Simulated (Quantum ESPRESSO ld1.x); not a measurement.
Input file for ld1.x (Quantum ESPRESSO 7.5):

```
 &input
    atom='Fm',
    iswitch=1,
    rel=2,
    dft='PBESOL',
    config='[Xe] 4f14 5d7',
    rel_dist='average',
    verbosity='high',
    lsmall=.true.,
    prefix='ld1',
    max_out_wfc=37,
    file_charge='ld1.rho',
 /
```

Command: `OMP_NUM_THREADS=1 ld1.x < ld1.in > ld1.out`

Standard output:

```
     Program LD1 v.7.5 starts

     --------------------------- All-electron run ----------------------------

     dirac relativistic calculation

     atomic number is100.00
     dft =PBESOL   lsd =0 sic =0 latt =0  beta=0.20 tr2=1.0E-14
     Exchange-correlation= PBESOL
                           (   1   4  10   8   0   0   0)
     mesh =2153 r(mesh) = 100.56757 a.u. xmin = -8.00 dx = 0.00800
     1 Ry =  13.60569312 eV, c = 137.03599908

     n l j   nl                  e(Ry)          e(Ha)          e(eV)
     Spin orbit split results
     1 0 0.5 1S 1( 2.00)  -10522.744116459   -5261.372058230-143169.2272603
     2 0 0.5 2S 1( 2.00)   -2068.518137542   -1034.259068771 -28143.6229987
     2 1 0.5 2P 1( 2.00)   -2000.215622157   -1000.107811078 -27214.3199349
     2 1 1.5 2P 1( 4.00)   -1569.998509444    -784.999254722 -21360.9179231
     3 0 0.5 3S 1( 2.00)    -570.431177389    -285.215588694  -7761.1115473
     3 1 0.5 3P 1( 2.00)    -539.652210801    -269.826105401  -7342.3423733
     3 1 1.5 3P 1( 4.00)    -438.244091889    -219.122045944  -5962.6146272
     4 0 0.5 4S 1( 2.00)    -185.609457730     -92.804728865  -2525.3453226
     4 1 0.5 4P 1( 2.00)    -171.461961535     -85.730980768  -2332.8588309
     4 1 1.5 4P 1( 4.00)    -143.678695613     -71.839347806  -1954.8482408
     3 2 1.5 3D 1( 4.00)    -391.673924173    -195.836962086  -5328.9952166
     3 2 2.5 3D 1( 6.00)    -372.220583887    -186.110291944  -5064.3190384
     5 0 0.5 5S 1( 2.00)     -75.852452458     -37.926226229  -1032.0251908
     5 1 0.5 5P 1( 2.00)     -69.847313146     -34.923656573   -950.3211081
     5 1 1.5 5P 1( 4.00)     -61.802315963     -30.901157981   -840.8633453
     4 2 1.5 4D 1( 4.00)    -121.866758958     -60.933379479  -1658.0817243
     4 2 2.5 4D 1( 6.00)    -116.915295121     -58.457647561  -1590.7136268
     4 3 2.5 4F 1( 6.00)     -88.257872294     -44.128936147  -1200.8095261
     4 3 3.5 4F 1( 8.00)     -86.865314522     -43.432657261  -1181.8628124
     5 2 1.5 5D 1( 2.80)     -52.783436486     -26.391718243   -718.1552388
     5 2 2.5 5D 1( 4.20)     -51.421161470     -25.710580735   -699.6205430
     Averaged results
     1 0     1S 1( 2.00)  -10522.744116459   -5261.372058230-143169.2272603
     2 0     2S 1( 2.00)   -2068.518137542   -1034.259068771 -28143.6229987
     2 1     2P 1( 6.00)   -1713.404213682    -856.702106841 -23312.0519270
     3 0     3S 1( 2.00)    -570.431177389    -285.215588694  -7761.1115473
     3 1     3P 1( 6.00)    -472.046798193    -236.023399097  -6422.5238759
     4 0     4S 1( 2.00)    -185.609457730     -92.804728865  -2525.3453226
     4 1     4P 1( 6.00)    -152.939784254     -76.469892127  -2080.8517709
     3 2     3D 1(10.00)    -380.001920001    -190.000960001  -5170.1895097
     5 0     5S 1( 2.00)     -75.852452458     -37.926226229  -1032.0251908
     5 1     5P 1( 6.00)     -64.483981691     -32.241990845   -877.3492662
     4 2     4D 1(10.00)    -118.895880656     -59.447940328  -1617.6608658
     4 3     4F 1(14.00)     -87.462124996     -43.731062498  -1189.9828326
     5 2     5D 1( 7.00)     -51.966071477     -25.983035738   -707.0344213

     final scf error:  9.1E-15 reached in  29 iterations

     Etot =  -69362.741007 Ry,  -34681.370504 Ha, -943728.168315 eV

     Ekin =   90088.478114 Ry,   45044.239057 Ha, 1225716.187137 eV
     Encl = -180253.562737 Ry,  -90126.781368 Ha,-2452474.658919 eV
     Eh   =   21856.201926 Ry,   10928.100963 Ha,  297368.776240 eV
     Exc  =   -1053.858311 Ry,    -526.929155 Ha,  -14338.472772 eV

     normalization and overlap integrals

     s(1S/1S) =  1.000000  <r> =   0.0120  <r2> =    0.0002  r(max) =   0.0069
     LC norm =  0.84396136 + SC norm =  0.15603864 =  1.00000000
     s(1S/2S) = -0.000000
     s(1S/3S) = -0.000000
     s(1S/4S) = -0.000000
     s(1S/5S) = -0.000000
     s(2S/2S) =  1.000000  <r> =   0.0494  <r2> =    0.0030  r(max) =   0.0422
     LC norm =  0.96259706 + SC norm =  0.03740294 =  1.00000000
     s(2S/3S) = -0.000000
     s(2S/4S) = -0.000000
     s(2S/5S) =  0.000000
     s(2P/2P) =  1.000000  <r> =   0.0395  <r2> =    0.0020  r(max) =   0.0302
     LC norm =  0.96247785 + SC norm =  0.03752215 =  1.00000000
     s(2P/3P) =  0.000000
     s(2P/4P) =  0.000000
     s(2P/5P) =  0.000000
     s(2P/2P) =  1.000000  <r> =   0.0509  <r2> =    0.0032  r(max) =   0.0396
     LC norm =  0.96951512 + SC norm =  0.03048488 =  1.00000000
     s(2P/3P) =  0.000000
     s(2P/4P) =  0.000000
     s(2P/5P) =  0.000000
     s(3S/3S) =  1.000000  <r> =   0.1292  <r2> =    0.0193  r(max) =   0.1204
     LC norm =  0.98701124 + SC norm =  0.01298876 =  1.00000000
     s(3S/4S) =  0.000000
     s(3S/5S) =  0.000000
     s(3P/3P) =  1.000000  <r> =   0.1208  <r2> =    0.0172  r(max) =   0.1111
     LC norm =  0.98706086 + SC norm =  0.01293914 =  1.00000000
     s(3P/4P) =  0.000000
     s(3P/5P) =  0.000000
     s(3P/3P) =  1.000000  <r> =   0.1411  <r2> =    0.0232  r(max) =   0.1304
     LC norm =  0.98914095 + SC norm =  0.01085905 =  1.00000000
     s(3P/4P) =  0.000000
     s(3P/5P) =  0.000000
     s(4S/4S) =  1.000000  <r> =   0.2780  <r2> =    0.0874  r(max) =   0.2658
     LC norm =  0.99509917 + SC norm =  0.00490083 =  1.00000000
     s(4S/5S) =  0.000000
     s(4P/4P) =  1.000000  <r> =   0.2750  <r2> =    0.0862  r(max) =   0.2615
     LC norm =  0.99520631 + SC norm =  0.00479369 =  1.00000000
     s(4P/5P) =  0.000000
     s(4P/4P) =  1.000000  <r> =   0.3133  <r2> =    0.1115  r(max) =   0.2996
     LC norm =  0.99600342 + SC norm =  0.00399658 =  1.00000000
     s(4P/5P) =  0.000000
     s(3D/3D) =  1.000000  <r> =   0.1211  <r2> =    0.0172  r(max) =   0.1001
     LC norm =  0.98924499 + SC norm =  0.01075501 =  1.00000000
     s(3D/4D) =  0.000000
     s(3D/5D) =  0.000000
     s(3D/3D) =  1.000000  <r> =   0.1269  <r2> =    0.0188  r(max) =   0.1051
     LC norm =  0.98973210 + SC norm =  0.01026790 =  1.00000000
     s(3D/4D) =  0.000000
     s(3D/5D) =  0.000000
     s(5S/5S) =  1.000000  <r> =   0.5491  <r2> =    0.3364  r(max) =   0.5373
     LC norm =  0.99817191 + SC norm =  0.00182809 =  1.00000000
     s(5P/5P) =  1.000000  <r> =   0.5613  <r2> =    0.3528  r(max) =   0.5460
     LC norm =  0.99826175 + SC norm =  0.00173825 =  1.00000000
     s(5P/5P) =  1.000000  <r> =   0.6260  <r2> =    0.4379  r(max) =   0.6107
     LC norm =  0.99851646 + SC norm =  0.00148354 =  1.00000000
     s(4D/4D) =  1.000000  <r> =   0.3064  <r2> =    0.1080  r(max) =   0.2856
     LC norm =  0.99621493 + SC norm =  0.00378507 =  1.00000000
     s(4D/5D) =  0.000000
     s(4D/4D) =  1.000000  <r> =   0.3172  <r2> =    0.1156  r(max) =   0.2949
     LC norm =  0.99639611 + SC norm =  0.00360389 =  1.00000000
     s(4D/5D) = -0.000000
     s(4F/4F) =  1.000000  <r> =   0.2983  <r2> =    0.1031  r(max) =   0.2453
     LC norm =  0.99672814 + SC norm =  0.00327186 =  1.00000000
     s(4F/4F) =  1.000000  <r> =   0.3034  <r2> =    0.1065  r(max) =   0.2493
     LC norm =  0.99680246 + SC norm =  0.00319754 =  1.00000000
     s(5D/5D) =  1.000000  <r> =   0.6564  <r2> =    0.4846  r(max) =   0.6356
     LC norm =  0.99867353 + SC norm =  0.00132647 =  1.00000000
     s(5D/5D) =  1.000000  <r> =   0.6739  <r2> =    0.5104  r(max) =   0.6510
     LC norm =  0.99872361 + SC norm =  0.00127639 =  1.00000000

     LC charge = 74.07672127 + SC charge =  0.92327873 = 75.00000000

     ------------------------ End of All-electron run ------------------------
```

Run on one thread of a shared host, so times are rough (Intel(R) Xeon(R) Processor @ 2.60GHz): 0.74 s of CPU time, 0.79 s wall, 29 iterations on 2153 mesh points.
